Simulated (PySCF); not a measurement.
# Two probes of the same atoms: core binding energy and nuclear shielding

Species: Si(vinyl)2(NHEt)2, C8H18N2Si.
Geometry (PBE0-D3(BJ)/def2-SVP, Å), atoms numbered from 1 in this order:
```
atom  x, y, z in Å
Si1    0.056    0.003    0.036
C2     0.099   -0.063    1.914
C3    -0.919    0.321    2.693
H4     0.988   -0.482    2.407
H5    -1.833    0.745    2.259
H6    -0.895    0.234    3.786
C7     1.838    0.076   -0.556
C8     2.234   -0.337   -1.767
H9     2.597    0.520    0.104
H10    1.523   -0.786   -2.470
H11    3.270   -0.247   -2.113
N12   -0.968    1.334   -0.409
C13   -0.839    2.695    0.068
C14    0.171    3.539   -0.698
H15   -1.287    1.291   -1.374
H16   -1.827    3.192    0.039
H17   -0.557    2.661    1.133
H18    1.177    3.095   -0.642
H19    0.223    4.565   -0.298
H20   -0.099    3.609   -1.764
N21   -0.697   -1.339   -0.772
C22   -0.205   -2.700   -0.792
C23   -0.619   -3.539    0.410
H24   -1.713   -1.294   -0.760
H25   -0.539   -3.201   -1.719
H26    0.895   -2.667   -0.855
H27   -0.245   -3.097    1.347
H28   -0.231   -4.568    0.334
H29   -1.716   -3.600    0.490
```

Binding energies: PySCF, delta-SCF UKS SCAN, pcX-2 on the ionised atom, pcseg-1 elsewhere, spin-free X2C. Shieldings: GIAO PBE0/pcSseg-1, non-relativistic, same geometry.

```csv
atom,C 1s (eV)
C2,289.50
C3,289.91
C13,291.14
C14,290.25
```

What are the absolute isotropic shieldings of these atoms?

```
atom                    environment  C 1s (eV)  isotropic shielding (ppm)
  C2   carbon bonded to C, Si and H     289.50                       37.6
  C3     carbon bonded to C and 2 H     289.91                       40.0
 C14     carbon bonded to C and 3 H     290.25                      160.5
 C13  carbon bonded to C, N and 2 H     291.14                      145.2
```

Among the listed atoms, is the one with the highest binding energy also the least shielded?

No. The highest binding energy is at C13 (291.14 eV, shielding 145.2 ppm), the lowest shielding at C2 (37.6 ppm, 289.50 eV).

By binding energy: C2 < C3 < C14 < C13. By shielding: C2 < C3 < C13 < C14.

Of atoms equivalent by bonding only the ionised one is listed; its partners' own values can differ in this conformer. One conformer (not necessarily the lowest) at the PBE0-D3(BJ)/def2-SVP geometry, without solvent, vibrations or thermal averaging.

Time and hardware: of two timed runs behind this (inputs of 29 atoms), the shorter took 63 s of wall time and the longer 2.2 min, on 2 threads of Intel Xeon at 2.6 GHz. For example: PBE0/pcSseg-1 NMR shielding, 63 s. The hosts were shared, so the times are rough.
